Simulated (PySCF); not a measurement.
Choosing a molecule for a target property.

All species are isolated and taken at one optimised geometry, non-relativistic unless stated. Electronic properties by PySCF.

Dipoles, sizes and rotational constants follow the conformer. The torsions of the flexible species, by atom-mapped SMILES:
- `[CH3:1][CH2:2][C:3](=[O:4])[OH:5]`: C1–C2–C3–O4 1°, H–O5–C3–C2 180°
- `[CH3:1][Si:2]([CH3:3])([CH3:4])[C@H:5]([F:6])[Cl:7]`: C1–Si2–C5–F6 60°
- `[CH3:1][O:2][C@@H:3]([F:4])[C:5]([NH2:6])=[O:7]`: C1–O2–C3–F4 73°, O2–C3–C5–N6 -68°, H–N6–C5–C3 179°, H–N6–C5–C3 -1°
- `[O:1]=[C:2]([CH2:3][O:4][SiH3:5])[O:6][SiH3:7]`: O1–C2–C3–O4 172°, C2–C3–O4–Si5 177°, O1–C2–O6–Si7 -1°

The conformers of `O=S1(=O)C=CCC1` aren't listed.

Question: Wanted: dipole moment between 1.5 D and 3 D (CAM-B3LYP/def2-SVPD) and static isotropic polarisability above 88 au (CAM-B3LYP/def2-SVPD), at PBE0-D3(BJ)/def2-SVP geometries. Which candidate meets both?
A. `CCC(=O)O`
B. `C[Si](C)([C@@H](Cl)F)C`
C. `O=C(CO[SiH3])O[SiH3]`
D. `CO[C@@H](F)C(N)=O`
E. `[C-]#[N+]C#C`

Answer: B. Computed values:
```csv
species,dipole moment,static isotropic polarisability
O=C(CO[SiH3])O[SiH3],1.38 D,87.5 au
CCC(=O)O,1.70 D,45.1 au
C[Si](C)([C@@H](Cl)F)C,2.56 D,89.2 au
[C-]#[N+]C#C,2.91 D,41.4 au
CO[C@@H](F)C(N)=O,3.11 D,54.8 au
```

Question: Wanted: electronic spatial extent ⟨r²⟩ about the centre of nuclear charge below 600 bohr² (CAM-B3LYP/def2-SVPD) and lowest singlet excitation below 5.4 eV (TDDFT CAM-B3LYP/def2-SVPD), at PBE0-D3(BJ)/def2-SVP geometries. Which candidate meets both?
A. `CO[C@@H](F)C(N)=O`
B. `CCC(=O)O`
C. `[C-]#[N+]C#C`
D. `C[Si](C)(C)[C@H](F)Cl`

Answer: C. Computed values:
```
              species  electronic spatial extent ⟨r²⟩ about the centre of nuclear charge  lowest singlet excitation
         [C-]#[N+]C#C                                                          248 bohr²                    5.28 eV
             CCC(=O)O                                                          441 bohr²                    5.97 eV
    CO[C@@H](F)C(N)=O                                                          781 bohr²                    5.57 eV
C[Si](C)(C)[C@H](F)Cl                                                         1241 bohr²                    6.83 eV
```

Question: Wanted: vertical ionisation energy below 10.6 eV (ΔSCF CAM-B3LYP/def2-SVPD) and HOMO–LUMO gap above 10 eV (CAM-B3LYP/def2-SVPD), at PBE0-D3(BJ)/def2-SVP geometries. Which candidate meets both?
A. propanoic acid, `CCC(=O)O`
B. isoyanoacetylene, `[C-]#[N+]C#C`
C. TMS-CHClF, `C[Si](C)(C)[C@H](F)Cl`
D. 2,3-dihydrothiophene 1,1-dioxide, `O=S1(=O)C=CCC1`

Answer: C. Computed values:
```
                                         species  vertical ionisation energy  HOMO–LUMO gap
                TMS-CHClF, C[Si](C)(C)[C@H](F)Cl                    10.20 eV       10.37 eV
2,3-dihydrothiophene 1,1-dioxide, O=S1(=O)C=CCC1                    10.39 eV        9.61 eV
                        propanoic acid, CCC(=O)O                    10.80 eV       10.79 eV
                  isoyanoacetylene, [C-]#[N+]C#C                    11.18 eV        9.73 eV
```

Time and hardware: 6 timed runs behind this (TDDFT CAM-B3LYP/def2-SVPD; inputs of 5 to 17 atoms) needed 15 s to 9.2 min of wall time each (median 2.4 min), on one thread of Arm Neoverse N1 (where recorded). Some hosts were shared with other jobs, which can slow a run.
